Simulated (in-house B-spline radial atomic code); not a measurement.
Inner-shell binding energies (edges) and X-ray emission energies of free atoms and ions, as differences of relaxed hole-state energies with first-order Breit, QED and recoil terms, without correlation or multiplet splittings, in NIST's listed ground configurations. For neutral atoms such line energies lie within some 1 to 5 eV of tabulated X-ray lines (up to 20 eV for the heaviest). K = 1s, L2 = 2p1/2, M3 = 3p3/2, M4 = 3d3/2. A dash marks a subshell that is part filled or wasn't run, or a line left out. Computed with a B-spline radial code for spherical atoms: Dirac-Hartree-Fock, average of the configuration, finite nuclei.

```tsv
ion	configuration	K edge (eV)	K-M3 (eV)	L2-M4 (eV)
Hg	[Xe] 4f14 5d10 6s2	83104.5	80244.3	11822.4
Tl+	[Xe] 4f14 5d10 6s2	85539.9	82563.6	12212.5
Pb2+	[Xe] 4f14 5d10 6s2	88024.9	84928	12612.5
Bi3+	[Xe] 4f14 5d10 6s2	90560.3	87338.9	13022.6
Po4+	[Xe] 4f14 5d10 6s2	93146.3	89796.6	13442.9
At5+	[Xe] 4f14 5d10 6s2	?	?	?
Rn6+	[Xe] 4f14 5d10 6s2	?	?	?
Fr7+	[Xe] 4f14 5d10 6s2	101220	97462.4	14769.3
```

Problem. Fill in the row of At5+.

Solution. K edge (eV): 95785.9; K-M3 (eV): 92304; L2-M4 (eV): 13874.

Problem. Fill in the row of Rn6+.

Solution. K edge (eV): 98473.9; K-M3 (eV): 94856.2; L2-M4 (eV): 14316.

Run times: 40 timed runs behind this took 0.9 to 2.4 s of wall time each (median 1.6 s), on one thread (processor not recorded).
